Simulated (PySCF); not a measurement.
Structure from NMR data

An unknown has the formula C2H10O2Si2. Its calculated NMR data are:

¹H NMR (300 MHz, computed): δ 5.27 (s, 2H), 5.06 (q, 2H), 4.87 (s, 3H), 0.43 (t, 3H).

¹³C{¹H} NMR (computed): δ 89.9 (CH2), 0.5 (CH3).

- shielding tensors at PBE0/pcSseg-1 (GIAO)
- geometry from GFN2-xTB
- code: PySCF
- no relativistic terms, one conformer, gas phase, equivalent nuclei averaged

δ = σ(ref) − σ, references computed at the same level: ¹H (σref 31.72) and ¹³C (σref 186.93) vs TMS.

**Question.** Which candidate is it?
A. CO[Si@H](C)O[SiH3]
B. C[SiH2]OCO[SiH3]
C. O[SiH2]OCC[SiH3]

**Answer.** B. 

1. Rings plus π bonds: 0.
2. 2 carbon signals for 2 carbons: no two carbons are equivalent.
3. Carbon types of the structure: 1 × CH2, 1 × CH3, leaving 5 H on heteroatoms.
4. δC 89.9: sp3 carbon bearing two oxygens; 2 electronegative neighbours deshield it.
5. δC 0.5: methyl carbon bonded to Si; an electropositive neighbour leaves it electron-rich and shielded.
6. δH 5.27: hydrogen on an sp3 carbon bearing two oxygens; its carbon carries O, hence the downfield position.
7. δH 5.06: hydrogen on a silicon bonded to C, O.
8. δH 0.43: hydrogen on a methyl carbon bonded to Si; an electropositive neighbour shields it, as in TMS itself.

The others: O[SiH2]OCC[SiH3] has carbons computed at 64.8, 17.7, with a different DEPT pattern; CO[Si@H](C)O[SiH3] has carbons computed at 52.4, -0.3, with a different DEPT pattern.

Shifts are as computed. Against solution values, carbons near 30 ppm lie about +3 ppm off and those near 130 ppm about +5 ppm. Of 1211 compounds with measured shifts, 218 miss one by over three times the rms of a fit or turn the order of signals round; such compounds aren't used in these exercises. No couplings were computed; multiplicities are counted from neighbouring protons, with m where these are inequivalent, close in shift, in a saturated or five-membered ring or joined by F or P, and br s for small geminal =CH2 splittings.

Time and hardware: 3 timed runs behind this (PBE0/pcSseg-1 NMR shielding; inputs of 16 atoms) needed 24 to 29 s of wall time each, on one thread of Arm Neoverse V1 or Arm Neoverse V2. The hosts were shared with other jobs.
